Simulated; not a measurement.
CH3ClOSiZn. The species carries charge 0 and has multiplicity 1. For Zn the d shell is correlated and the shells below it are frozen. Scalar relativity is left out up to krypton. The bonds changed during the relaxation, so this is another structure than the one it started from.

```xyz
8

Si    0.3997   -0.5241    0.7475
C    -1.0370    0.3499   -0.1774
Cl   -1.6898   -0.7168   -1.4998
O    -1.5287    1.3977    0.0385
Zn    1.7209    1.7018   -2.0296
H     1.2732   -1.1853   -0.2447
H     1.1198    0.4988    1.5394
H    -0.2581   -1.5221    1.6260
```

Problem. Give the diagnostics of a CCSD(T)/def2-TZVPP run (frozen core). (Estimate.)

Solution. The program gave: T1 = 0.0160, largest single amplitude 0.029, largest double 0.078, (T) share of the correlation energy 3.9 %, 10 CCSD cycles. The RHF solution is stable towards an unrestricted one. T1 lies under the customary mark of 0.02 for closed shells.
